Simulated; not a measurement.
Values are calculated unless marked as measured or tabulated.
Problem. Coherent X-ray form factor from a spherical all-electron density. Code: a radial shooting solver on a logarithmic mesh with Libxc functionals. Model: Dirac Kohn-Sham, PBE, spin-unpolarised, spherical densities, point nucleus.

sin(theta)/lambda (1/angstrom)  f0 (electrons)
0.05                                    81.084
0.1                                     78.574
0.15                                    75.032
0.2                                     71.044
0.25                                    67.020
0.3                                     63.168
0.4                                     56.234
0.5                                     50.326
0.6                                     45.326
0.8                                     37.424
1                                       31.329
1.25                                    25.318
1.5                                     20.858
2                                       15.730

The species is in the configuration that NIST lists as its ground one. Which atom or ion scatters so?

Solution. The polonium ion Po2+, [Hg] 6p2. Extrapolating in s^2 from the first two rows gives f0(0) = 81.9, near the electron count 82; among species with that count, the fall with angle is slower the higher Z, and the table is that of Z = 84; from so few rows the species is fixed only to a neighbour or two.

Timing: the run behind this took 0.27 s of wall time on one thread (processor not recorded).
